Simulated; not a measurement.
Task: The mendelevium ion Md96+, configuration [He] 2s2 2p1 (the NIST ground configuration). All-electron calculation, Dirac Kohn-Sham, PBE, spin-unpolarised, spherical densities, finite nucleus; open shells fill j = l - 1/2 first; Fermi nuclear charge, rms radius 5.89 fm (estimated from 0.836 A^(1/3) + 0.57 fm). Program: a radial shooting solver on a logarithmic mesh with Libxc functionals. Some entries of the table are withheld. Estimate them.

| orbital | occ. | eigenvalue (hartree) | <r> (bohr) |
|---|---|---|---|
| 1s1/2 | 2 | -5867.322 | (1) |
| 2s1/2 | 2 | -1484.402 | (2) |
| 2p1/2 | 1 | -1469.530 | 0.03738 |
| 2p3/2 | 0 | -1224.275 | 0.04815 |
| 3s1/2 | 0 | (3) | 0.1143 |
| 3p1/2 | 0 | -616.7639 | (4) |
| 3p3/2 | 0 | -544.8090 | (5) |

Result: 
(1) 1s1/2 <r> (bohr): 0.01178
(2) 2s1/2 <r> (bohr): 0.04722
(3) 3s1/2 eigenvalue (hartree): -621.3773
(4) 3p1/2 <r> (bohr): 0.1048
(5) 3p3/2 <r> (bohr): 0.1206

Cost: the calculation behind this took 0.06 s (wall time) on one thread (processor not recorded).
